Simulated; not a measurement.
Geometry (Å), basis def2-TZVPD:
```xyz
3

O      1.45096    -0.26774     0.00950
Si     0.00068     0.30201     0.00470
O     -1.45215    -0.26077    -0.01773
```

Output of a run of the program:

```
WARN dft: RAYON_NUM_THREADS=1 ignored (pool sized by the plan → 1); use --threads N
Functional definition: LC-wPBE
integrals: 0.04 GiB planned
643 factors; their error is unknown
integrals: 0.07 GiB planned
216 factors; integrals over basis functions are off by at most 6.4e-5 eV
mean field: 0.45 GiB planned
mean field evaluation 1: about -11968.5034 eV, gradient 2.2e1 eV
mean field evaluation 2: about -11967.5948 eV, gradient 3.0e1 eV
mean field evaluation 4: about -11970.5644 eV, gradient 7.8e-1 eV
mean field evaluation 8: about -11970.5759 eV, gradient 5.5e-2 eV
mean field evaluation 16: about -11970.5718 eV, gradient 6.2e-4 eV
mean field -11970.57178339 eV, -439.9103990945 hartree, gradient 5.5e-5 eV, S^2 0.757041; 0 other end points of the search recorded, 0 dependent functions left out
the calculation of the forces begins
reference -11970.57178339 eV, -439.9103990947 hartree; 16, 15 occupied and 107, 108 virtual orbitals, 643 factors
Total energy: -11970.57178339 eV, -439.9103990947 hartree
Atom 0 at     1.450956    -0.267738     0.009503 Å, force    -0.545915     0.266251    -0.001004 eV/Å
Atom 1 at     0.000681     0.302005     0.004699 Å, force    -0.001194    -0.529879    -0.008244 eV/Å
Atom 2 at    -1.452147    -0.260772    -0.017726 Å, force     0.547109     0.263628     0.009248 eV/Å
Dipole moment:     0.000522     0.231524     0.003602 e Å
```

Task: Write an input that produces this run.

Result: This is not unique; one that fits is 
Input:
```yaml
crystal:
  periodic: [false, false, false]
  atoms:
    - {symbol: O, position_ang: [1.45095573, -0.26773759, 0.00950262]}
    - {symbol: Si, position_ang: [0.00068057, 0.30200535, 0.00469886]}
    - {symbol: O, position_ang: [-1.45214674, -0.26077178, -0.01772562]}
basis:
  gaussian:
    orbitals: def2-TZVPD
hamiltonian:
  xc: {name: LC-wPBE}
total_charge: -1
magnetization: {spin_polarized: true, initial_magnetization: 1}
output: {forces: true}
```
